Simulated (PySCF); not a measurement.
# FrH: one state, many levels of theory

State: ¹Σ⁺ (singlet), closed shell. Set-up: PySCF, spin-free X2C with a Gaussian nucleus, basis sets Fr cc-pVTZ-X2C, H cc-pVTZ-DK. De refers to Fr + H in their ground configurations, without counterpoise correction. A positive dipole means Fr(−)H(+).

| Level | Re (Å) | ωe (cm⁻¹) | De (eV) | μ (D) |
| --- | --- | --- | --- | --- |
| RHF | 2.638 | 854 | 0.77 | -9.23 |
| RHF-MP2 | 2.503 | 898 | 1.41 | n/a |
| RHF-SCS-MP2 | 2.523 | 889 | 1.57 | n/a |
| RHF-CCSD | 2.530 | 871 | 1.63 | n/a |
| RHF-CCSD(T) | 2.524 | 871 | 1.64 | n/a |
| LDA | 2.490 | 897 | n/a | -6.25 |
| PBE | 2.526 | 864 | n/a | -6.56 |
| r²SCAN | 2.537 | 864 | n/a | -7.42 |
| TPSSh | 2.523 | 895 | n/a | -7.25 |
| r²SCANh | 2.537 | 875 | n/a | -7.58 |
| PBE0 | 2.526 | 895 | n/a | -7.33 |
| ωB97X-V | 2.546 | 901 | n/a | -8.28 |
| B2PLYP | 2.536 | 885 | n/a | -7.95 |

The bond length runs from 2.490 Å (LDA) to 2.638 Å (RHF). De spans 0.77 eV (RHF, mean field) to 1.64 eV (RHF-CCSD(T), coupled cluster). Correlation at CCSD(T) changes the Hartree–Fock bond energy by +0.87 eV; the triples alone change it by +0.01 eV.

Correlated steps freeze 34 core orbitals. Spin–orbit coupling is left out. Where the molecule has an RHF reference, its open-shell atoms are computed with UHF. B2PLYP dipoles, levels and charges come from its SCF part alone.
